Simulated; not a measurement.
Harmonic frequencies (cm⁻¹) at PBE0-D4/def2-TZVP from the program: 27, 88, 146, 200, 233, 273, 552, 655, 687, 691, 962, 979, 1055, 1235, 1255, 1416, 1446, 1492, 1497, 3052, 3062, 3101, 3120, 3135.

Each molecule was computed in one conformer, which needn't be the lowest.

Which molecule is it?
A. `[SiH3][N]([SiH3])[GaH2]`
B. `C[CH2][Ga]([F])[F]`
C. `[CH3][Ga]([CH3])[C]#N`
D. `[SiH3][O][GaH][SH]`

B.

Wall-clock times of runs on species here: PBE0-D4/def2-TZVP vibrational analysis (4 runs), 61 s to 2.6 min each. They ran on 2 to 4 threads of various AMD EPYC, Arm Neoverse and Intel Xeon processors, plus one NVIDIA H100 GPU for 2 of the runs. Shared hosts and GPUs; development build.
